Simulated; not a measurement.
Abridged output of a molecular run:

```
Functional definition: HF
1472 factors; integrals over basis functions are off by at most 1.1e-3 eV
mean field evaluation 1: about -14882.3226 eV, gradient 6.5e1 eV
mean field evaluation 2: about -14882.3533 eV, gradient 6.5e1 eV
mean field evaluation 4: about -14890.8794 eV, gradient 4.2e0 eV
mean field evaluation 8: about -14890.9496 eV, gradient 4.6e-1 eV
mean field evaluation 16: about -14890.8410 eV, gradient 4.2e0 eV
mean field -14890.95058279 eV, -547.2323404685 hartree, gradient 2.7e-6 eV, S^2 0.000000; 0 other end points of the search recorded, 0 dependent functions left out
10 core orbitals not correlated: weight in the atoms' cores, before any rotation towards them, 1.000 or more for the frozen orbitals, at most 0.000 for the correlated occupied ones
reference -14890.95058279 eV, -547.2323404685 hartree; 25, 25 occupied and 105, 105 virtual orbitals, 1472 factors
second order -29.57013112 eV of doubles, -0.00000000 eV of singles
cycle   1  -29.46515578 eV  change    1.0e-1 eV  update   1.4e-1
cycle   2  -30.25820740 eV  change   -7.9e-1 eV  update   4.3e-2
cycle   3  -30.49845904 eV  change   -2.4e-1 eV  update   2.4e-2
cycle   4  -30.49558921 eV  change    2.9e-3 eV  update   6.1e-3
cycle   5  -30.49326369 eV  change    2.3e-3 eV  update   2.7e-3
cycle   6  -30.49472120 eV  change   -1.5e-3 eV  update   8.8e-4
cycle   7  -30.49465009 eV  change    7.1e-5 eV  update   3.6e-4
cycle   8  -30.49446104 eV  change    1.9e-4 eV  update   1.4e-4
cycle   9  -30.49445979 eV  change    1.2e-6 eV  update   5.6e-5
perturbative correction -0.87303313 eV, -0.0320833759 hartree
Total energy: -14922.31807571 eV, -548.3850745718 hartree
```

Its atoms:

Cartesian coordinates in Å:
```
C 1.9379 1.9986 -1.2987
C 1.0249 1.0534 -0.7021
N 0.3016 0.3046 -0.2291
In -1.1774 -1.2143 0.7878
O -2.7990 -0.7446 -0.2733
O -1.0157 -0.4971 2.6418
O -0.1889 -2.8824 0.3225
H 2.8786 1.5001 -1.5366
H 1.5025 2.4023 -2.2138
H 2.1292 2.8145 -0.6003
H -3.0178 -1.4381 -0.8994
H -1.8145 -0.0364 2.9072
H 0.2386 -3.2606 1.0939
```

(1) Which basis set was used?
A. def2-TZVPPD
B. def2-QZVPP
C. cc-pV(T+d)Z
D. def2-SVP

(2) Write the keys of the input that set method, charge and spin (a neutral closed shell needs none for the last two).

## Answers

(1) D. It gives 140 functions.

(2) 
```yaml
correlation: {method: ccsd_t}
```

Wall-clock time of a run on this molecule (13 atoms): CCSD(T)/def2-SVP single point, 51 s. It ran on 4 threads of Arm Neoverse V1. The host was shared, and the program was a development build.
